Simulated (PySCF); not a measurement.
A series of related molecules.

All values: PBE0/pcSseg-1 (PySCF) at GFN2-xTB geometries, gas phase, one conformer each.

Question: Rank by LUMO energy, highest first.
A. `ClC[Si@H](Cl)[SiH2]CC(Cl)Cl`
B. `CC(=S)C[SiH2][Si@@H](Cl)CCl`
C. `C[SiH2][Si@H](Cl)CCl`
D. `ClC[SiH2][Si@@H](Cl)CCl`
E. `N#CC[SiH2][Si@H](Cl)CCl`

Answer: C (-0.52 eV), A (-0.71 eV), D (-0.85 eV), E (-1.02 eV), B (-2.11 eV).

Question: Rank by the lowest IAO charge on any atom, highest value first.
A. `C(Cl)[Si@@H]([SiH2]CC(C)=S)Cl`
B. `N#CC[SiH2][Si@H](Cl)CCl`
C. `C[SiH2][Si@H](Cl)CCl`
D. `[SiH3]OC[SiH2][Si@H](Cl)CCl`

Answer: A (-0.525 e), B (-0.562 e), D (-0.647 e), C (-0.703 e).

Question: Rank by the highest Hirshfeld charge on any atom, lowest value first.
A. `C(Cl)(C[SiH2][Si@H](CCl)Cl)Cl`
B. `ClC[SiH2][Si@@H](Cl)CCl`
C. `[SiH3]OC[SiH2][Si@H](Cl)CCl`

Answer: A (+0.256 e), B (+0.267 e), C (+0.382 e).

All values together:

```tsv
SMILES	change	formula	μ (D)	HOMO (eV)	LUMO (eV)	lowest IAO charge (e)	highest IAO charge (e)	lowest Hirshfeld charge (e)	highest Hirshfeld charge (e)
C[SiH2][Si@H](Cl)CCl	parent	C2H8Cl2Si2	1.06	-8.07	-0.52	-0.703 (C)	+0.651 (Si)	-0.208 (C)	+0.270 (Si)
CC(=S)C[SiH2][Si@@H](Cl)CCl	H on C replaced by C(S)CH3	C4H10Cl2SSi2	2.66	-6.43	-2.11	-0.525 (C)	+0.659 (Si)	-0.155 (C)	+0.267 (Si)
[SiH3]OC[SiH2][Si@H](Cl)CCl	H on C replaced by OSiH3	C2H10Cl2OSi3	1.98	-7.92	-0.42	-0.647 (O)	+0.873 (Si)	-0.210 (O)	+0.382 (Si)
ClC[Si@H](Cl)[SiH2]CC(Cl)Cl	H on C replaced by CHCl2	C3H8Cl4Si2	1.57	-8.26	-0.71	-0.530 (C)	+0.663 (Si)	-0.172 (C)	+0.256 (Si)
N#CC[SiH2][Si@H](Cl)CCl	H on C replaced by CN	C3H7Cl2NSi2	3.69	-8.28	-1.02	-0.562 (C)	+0.662 (Si)	-0.224 (N)	+0.274 (Si)
ClC[SiH2][Si@@H](Cl)CCl	H on C replaced by Cl	C2H7Cl3Si2	1.83	-8.20	-0.85	-0.522 (C)	+0.660 (Si)	-0.132 (C)	+0.267 (Si)
```

Conformers: `[CH3:1][SiH2:2][Si@H:3]([Cl:4])[CH2:5][Cl:6]` with C1–Si2–Si3–Cl4 -60°, Si2–Si3–C5–Cl6 -58°; `[CH3:1][C:2](=[S:3])[CH2:4][SiH2:5][Si@@H:6]([Cl:7])[CH2:8][Cl:9]` with C1–C2–C4–Si5 76°, C2–C4–Si5–Si6 55°, C4–Si5–Si6–Cl7 -78°, Si5–Si6–C8–Cl9 50°; `[SiH3:1][O:2][CH2:3][SiH2:4][Si@H:5]([Cl:6])[CH2:7][Cl:8]` with Si1–O2–C3–Si4 166°, O2–C3–Si4–Si5 10°, C3–Si4–Si5–Cl6 -76°, Si4–Si5–C7–Cl8 -56°; `[Cl:1][CH2:2][Si@H:3]([Cl:4])[SiH2:5][CH2:6][CH:7]([Cl:8])[Cl:9]` with Cl1–C2–Si3–Cl4 173°, C2–Si3–Si5–C6 147°, Si3–Si5–C6–C7 85°, Si5–C6–C7–Cl8 -52°; `[N:1]#[C:2][CH2:3][SiH2:4][Si@H:5]([Cl:6])[CH2:7][Cl:8]` with C2–C3–Si4–Si5 51°, C3–Si4–Si5–Cl6 40°, Si4–Si5–C7–Cl8 -59°; `[Cl:1][CH2:2][SiH2:3][Si@@H:4]([Cl:5])[CH2:6][Cl:7]` with Cl1–C2–Si3–Si4 -57°, C2–Si3–Si4–Cl5 -43°, Si3–Si4–C6–Cl7 57°.

Question: Give the shifts from the parent, `C[SiH2][Si@H](Cl)CCl`.

Answer: 
```csv
SMILES,change in μ (D),change in HOMO (eV),change in LUMO (eV)
CC(=S)C[SiH2][Si@@H](Cl)CCl,+1.60,+1.64,-1.59
[SiH3]OC[SiH2][Si@H](Cl)CCl,+0.92,+0.15,+0.10
ClC[Si@H](Cl)[SiH2]CC(Cl)Cl,+0.51,-0.19,-0.19
N#CC[SiH2][Si@H](Cl)CCl,+2.63,-0.21,-0.50
ClC[SiH2][Si@@H](Cl)CCl,+0.77,-0.13,-0.33
```

Run times: 6 timed runs behind this (PBE0/pcSseg-1 NMR shielding; inputs of 14 to 19 atoms) took 39 s to 2.4 min of wall time each (median 74 s), on one thread of Arm Neoverse N1 or Arm Neoverse V1. The hosts were shared with other jobs, which can slow a run.
